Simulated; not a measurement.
Ts, 117 electrons, occupied as [Rn] 5f14 6d10 7s2 7p5 (a chosen configuration; the ground configuration is not known).

Calculated with a radial shooting solver on a logarithmic mesh with Libxc functionals: Dirac Kohn-Sham, BLYP, spin-unpolarised, spherical densities, point nucleus; open shells are shared between the two j in proportion to 2j + 1.

Energy parts (Ry):
part                        energy
total                 -107684.6527
kinetic                170193.3657
electron-nucleus      -313803.7689
Hartree                 37485.9573
exchange-correlation    -1560.2068

Orbitals (lengths in bohr, moments of r in powers of bohr; r(max) is where P^2 peaks; r(90%) holds 90 % of the orbital's charge):
[
 {"orbital": "1s1/2", "occ.": "2", "eigenvalue (Ry)": "-16107.28", "<r^4>": "4.446e-08", "r(90%)": "0.0171", "<r^2>": "0.0001162", "r(max)": "0.004490", "small-component weight": "2.37e-01"},
 {"orbital": "2s1/2", "occ.": "2", "eigenvalue (Ry)": "-3353.136", "<r^4>": "5.147e-06", "r(90%)": "0.0593", "<r^2>": "0.001642", "r(max)": "0.03120", "small-component weight": "5.92e-02"},
 {"orbital": "2p1/2", "occ.": "2", "eigenvalue (Ry)": "-3246.864", "<r^4>": "2.650e-06", "r(90%)": "0.0497", "<r^2>": "0.001042", "r(max)": "0.01965", "small-component weight": "5.93e-02"},
 {"orbital": "2p3/2", "occ.": "4", "eigenvalue (Ry)": "-2204.209", "<r^4>": "9.602e-06", "r(90%)": "0.0692", "<r^2>": "0.002199", "r(max)": "0.03281", "small-component weight": "4.26e-02"},
 {"orbital": "3s1/2", "occ.": "2", "eigenvalue (Ry)": "-907.3390", "<r^4>": "0.0001902", "r(90%)": "0.146", "<r^2>": "0.01106", "r(max)": "0.09106", "small-component weight": "2.07e-02"},
 {"orbital": "3p1/2", "occ.": "2", "eigenvalue (Ry)": "-861.6348", "<r^4>": "0.0001536", "r(90%)": "0.139", "<r^2>": "0.009654", "r(max)": "0.08269", "small-component weight": "2.07e-02"},
 {"orbital": "3p3/2", "occ.": "4", "eigenvalue (Ry)": "-607.0720", "<r^4>": "0.0003872", "r(90%)": "0.174", "<r^2>": "0.01570", "r(max)": "0.1080", "small-component weight": "1.57e-02"},
 {"orbital": "3d3/2", "occ.": "4", "eigenvalue (Ry)": "-546.7578", "<r^4>": "0.0002304", "r(90%)": "0.154", "<r^2>": "0.01142", "r(max)": "0.08129", "small-component weight": "1.56e-02"},
 {"orbital": "3d5/2", "occ.": "6", "eigenvalue (Ry)": "-506.5404", "<r^4>": "0.0002870", "r(90%)": "0.162", "<r^2>": "0.01291", "r(max)": "0.08723", "small-component weight": "1.47e-02"},
 {"orbital": "4s1/2", "occ.": "2", "eigenvalue (Ry)": "-265.6789", "<r^4>": "0.003572", "r(90%)": "0.301", "<r^2>": "0.04990", "r(max)": "0.2026", "small-component weight": "8.16e-03"},
 {"orbital": "4p1/2", "occ.": "2", "eigenvalue (Ry)": "-244.2887", "<r^4>": "0.003447", "r(90%)": "0.299", "<r^2>": "0.04844", "r(max)": "0.1974", "small-component weight": "8.03e-03"},
 {"orbital": "4p3/2", "occ.": "4", "eigenvalue (Ry)": "-170.6454", "<r^4>": "0.007567", "r(90%)": "0.364", "<r^2>": "0.07241", "r(max)": "0.2433", "small-component weight": "6.13e-03"},
 {"orbital": "4d3/2", "occ.": "4", "eigenvalue (Ry)": "-140.9960", "<r^4>": "0.007041", "r(90%)": "0.359", "<r^2>": "0.06815", "r(max)": "0.2293", "small-component weight": "5.89e-03"},
 {"orbital": "4d5/2", "occ.": "6", "eigenvalue (Ry)": "-129.9092", "<r^4>": "0.008407", "r(90%)": "0.375", "<r^2>": "0.07470", "r(max)": "0.2405", "small-component weight": "5.53e-03"},
 {"orbital": "4f5/2", "occ.": "6", "eigenvalue (Ry)": "-91.14229", "<r^4>": "0.006628", "r(90%)": "0.355", "<r^2>": "0.06295", "r(max)": "0.1952", "small-component weight": "5.17e-03"},
 {"orbital": "4f7/2", "occ.": "8", "eigenvalue (Ry)": "-87.83318", "<r^4>": "0.007194", "r(90%)": "0.362", "<r^2>": "0.06578", "r(max)": "0.2000", "small-component weight": "5.02e-03"},
 {"orbital": "5s1/2", "occ.": "2", "eigenvalue (Ry)": "-72.71737", "<r^4>": "0.05010", "r(90%)": "0.580", "<r^2>": "0.1902", "r(max)": "0.4018", "small-component weight": "3.18e-03"},
 {"orbital": "5p1/2", "occ.": "2", "eigenvalue (Ry)": "-63.20273", "<r^4>": "0.05446", "r(90%)": "0.593", "<r^2>": "0.1969", "r(max)": "0.4053", "small-component weight": "3.04e-03"},
 {"orbital": "5p3/2", "occ.": "4", "eigenvalue (Ry)": "-41.40609", "<r^4>": "0.1169", "r(90%)": "0.717", "<r^2>": "0.2890", "r(max)": "0.4898", "small-component weight": "2.26e-03"},
 {"orbital": "5d3/2", "occ.": "4", "eigenvalue (Ry)": "-28.63287", "<r^4>": "0.1479", "r(90%)": "0.763", "<r^2>": "0.3193", "r(max)": "0.5024", "small-component weight": "2.01e-03"},
 {"orbital": "5d5/2", "occ.": "6", "eigenvalue (Ry)": "-25.70280", "<r^4>": "0.1773", "r(90%)": "0.798", "<r^2>": "0.3496", "r(max)": "0.5248", "small-component weight": "1.87e-03"},
 {"orbital": "6s1/2", "occ.": "2", "eigenvalue (Ry)": "-15.18879", "<r^4>": "0.7692", "r(90%)": "1.15", "<r^2>": "0.7455", "r(max)": "0.7807", "small-component weight": "1.03e-03"},
 {"orbital": "6p1/2", "occ.": "2", "eigenvalue (Ry)": "-11.59870", "<r^4>": "0.9849", "r(90%)": "1.22", "<r^2>": "0.8366", "r(max)": "0.8151", "small-component weight": "9.18e-04"},
 {"orbital": "5f5/2", "occ.": "6", "eigenvalue (Ry)": "-10.41192", "<r^4>": "0.3159", "r(90%)": "0.924", "<r^2>": "0.4444", "r(max)": "0.5519", "small-component weight": "1.44e-03"},
 {"orbital": "5f7/2", "occ.": "8", "eigenvalue (Ry)": "-9.74095", "<r^4>": "0.3469", "r(90%)": "0.946", "<r^2>": "0.4653", "r(max)": "0.5635", "small-component weight": "1.39e-03"},
 {"orbital": "6p3/2", "occ.": "4", "eigenvalue (Ry)": "-6.50336", "<r^4>": "2.432", "r(90%)": "1.53", "<r^2>": "1.307", "r(max)": "1.003", "small-component weight": "6.06e-04"},
 {"orbital": "6d3/2", "occ.": "4", "eigenvalue (Ry)": "-2.47472", "<r^4>": "5.877", "r(90%)": "1.91", "<r^2>": "1.948", "r(max)": "1.150", "small-component weight": "4.11e-04"},
 {"orbital": "6d5/2", "occ.": "6", "eigenvalue (Ry)": "-2.01708", "<r^4>": "7.754", "r(90%)": "2.05", "<r^2>": "2.221", "r(max)": "1.215", "small-component weight": "3.62e-04"},
 {"orbital": "7s1/2", "occ.": "2", "eigenvalue (Ry)": "-1.79330", "<r^4>": "22.42", "r(90%)": "2.67", "<r^2>": "3.902", "r(max)": "1.670", "small-component weight": "2.09e-04"},
 {"orbital": "7p1/2", "occ.": "1.66667", "eigenvalue (Ry)": "-0.91273", "<r^4>": "47.79", "r(90%)": "3.23", "<r^2>": "5.511", "r(max)": "1.888", "small-component weight": "1.46e-04"},
 {"orbital": "7p3/2", "occ.": "3.33333", "eigenvalue (Ry)": "-0.34101", "<r^4>": "228.5", "r(90%)": "4.78", "<r^2>": "11.62", "r(max)": "2.584", "small-component weight": "6.53e-05"}
]

The highest occupied level is 7p3/2 at -4.640 eV. The density falls to 0.001 e/bohr^3 at r = 4.94 bohr.

The calculation behind this took 0.3 s (wall time) on one thread (processor not recorded).
